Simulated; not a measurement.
Initial-state core-level shifts of neutral astatine when its valence configuration changes from [Hg] 6p5. Method: scalar-relativistic Kohn-Sham, PBE, spin-polarised, spherical densities, finite nucleus; open shells are filled with parallel spins first (spin-orbit coupling, left out, can overturn this in heavy ions); Fermi nuclear charge, rms radius 5.5391 fm; computed with a radial shooting solver on a logarithmic mesh with Libxc functionals. Shifts are changes of the shell-averaged eigenvalues in eV (positive: less bound); the change of the density at the nucleus, which sets a Mossbauer isomer shift, is in e/bohr^3, on a base of 3.807e+06.

valence,3s,3p,5s,5p,density at nucleus
[Xe] 4f14 5d9 6s2 6p6,-6.815,-6.811,-5.945,-5.528,+114.7
[Xe] 4f13 5d10 6s2 6p6,-26.947,-26.889,-10.973,-9.243,+398.4
[Xe] 4f14 5d10 6s1 6p6,-1.734,-1.734,-1.704,-1.680,-454.8
[Xe] 4f14 5d10 6s1.5 6p5.5,-0.872,-0.872,-0.857,-0.845,-225.7
[Xe] 4f13.5 5d9.5 6s2 6p6,-16.817,-16.787,-8.468,-7.393,+255.7

Run times: 6 timed runs behind this took 0.28 to 0.39 s of wall time each (median 0.34 s), on one thread (processor not recorded).
